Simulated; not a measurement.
Reactions of C$_{2}$H$_{9}$B$_{2}$N, SMILES `CB(C)BN`.

Isolated molecules relaxed with PBE0-D4/def2-TZVP; ΔE leaves out vibrations. CBS: MP2 limit from def2 TZ/QZ plus the TZ coupled-cluster correction, frozen cores. This one scheme is used for every species. DFT in def2-TZVPP. B3LYP here is the variant with VWN-RPA as its local correlation; programs differ in this. def2 core potentials past Kr. For In, Sb, Se outer-core shells are correlated without core-valence functions, which leaves a few kJ/mol of doubt a bond. Scalar relativity is left out up to krypton. Each species was taken in one conformer, which may not be the lowest.

```json
{"reaction": "`CB(C)BN` + `ClC1BC1` → `NBC1BC1` + `CB(C)Cl`", "r2SCAN-D4 (eV)": "-2.45", "B3LYP-D4 (eV)": "-2.35", "PBE0-D4 (eV)": "-2.38", "CCSD(T)/CBS(def2) (eV)": "-2.41"}
{"reaction": "`CB(C)BN` + `NC([SiH3])S` → `NBC(N)S` + `CB(C)[SiH3]`", "r2SCAN-D4 (eV)": "-0.20", "B3LYP-D4 (eV)": "-0.18", "PBE0-D4 (eV)": "-0.20", "CCSD(T)/CBS(def2) (eV)": "-0.14"}
{"reaction": "`CB(C)BN` + H₂ → `BN` + `CBC`", "r2SCAN-D4 (eV)": "-0.46", "B3LYP-D4 (eV)": "-0.51", "PBE0-D4 (eV)": "-0.46", "CCSD(T)/CBS(def2) (eV)": "-0.50"}
{"reaction": "`CB(C)BN` + H₂Se → `CB(C)[SeH]` + `BN`", "r2SCAN-D4 (eV)": "-1.22", "B3LYP-D4 (eV)": "-1.19", "PBE0-D4 (eV)": "-1.19", "CCSD(T)/CBS(def2) (eV)": "-1.25"}
{"reaction": "`CB(C)BN` + `[NH2][In]([Cl])[Cl]` → `C[NH][In]([Cl])[Cl]` + `CBBN`", "r2SCAN-D4 (eV)": "0.98", "B3LYP-D4 (eV)": "0.91", "PBE0-D4 (eV)": "0.95", "CCSD(T)/CBS(def2) (eV)": "0.93"}
{"reaction": "`CB(C)BN` + `FCN[SiH3]` → `NBCF` + `CB(C)N[SiH3]`", "r2SCAN-D4 (eV)": "-2.04", "B3LYP-D4 (eV)": "-2.04", "PBE0-D4 (eV)": "-1.99", "CCSD(T)/CBS(def2) (eV)": "-2.07"}
{"reaction": "`CB(C)BN` + `CC(=O)O` → `COC(C)=O` + `CBBN`", "r2SCAN-D4 (eV)": "0.95", "B3LYP-D4 (eV)": "0.89", "PBE0-D4 (eV)": "0.97", "CCSD(T)/CBS(def2) (eV)": "0.94"}
{"reaction": "`CB(C)BN` + `CCCS` → `CCCBN` + `CB(C)S`", "r2SCAN-D4 (eV)": "-1.72", "B3LYP-D4 (eV)": "-1.66", "PBE0-D4 (eV)": "-1.68", "CCSD(T)/CBS(def2) (eV)": "-1.69"}
{"reaction": "`CB(C)BN` + H–F → `CB(C)F` + `BN`", "r2SCAN-D4 (eV)": "-1.97", "B3LYP-D4 (eV)": "-1.97", "PBE0-D4 (eV)": "-1.85", "CCSD(T)/CBS(def2) (eV)": "-1.88"}
{"reaction": "`CB(C)BN` + `[SiH3][O][SbH2]` → `CB(C)O[SiH3]` + `N[BH][SbH2]`", "r2SCAN-D4 (eV)": "-1.76", "B3LYP-D4 (eV)": "-1.71", "PBE0-D4 (eV)": "-1.78", "CCSD(T)/CBS(def2) (eV)": "-1.77"}
```

Largest T1 diagnostic: 0.015, for `CC(=O)O`.

Wall times of runs on species here (2 to 15 atoms): PBE0-D4/def2-TZVPP single point (28 runs), 0.05 to 6 s each; B3LYP-D4/def2-TZVPP single point (28 runs), 0.1 to 9.5 s each; r2SCAN-D4/def2-TZVPP single point (28 runs), 0.2 to 9 s each; PBE0-D4/def2-TZVP relaxation (28 runs), 0.15 s to 5 min each; CCSD(T)/def2-TZVPP single point (28 runs), 0.1 s to 10 min each; PBE0-D4/def2-TZVP vibrational analysis (23 runs), 0.15 s to 5.7 min each. They ran on 2 to 4 threads of various AMD EPYC, Arm Neoverse and Intel Xeon processors (where recorded). Some hosts were shared with other jobs. The program was a development build.
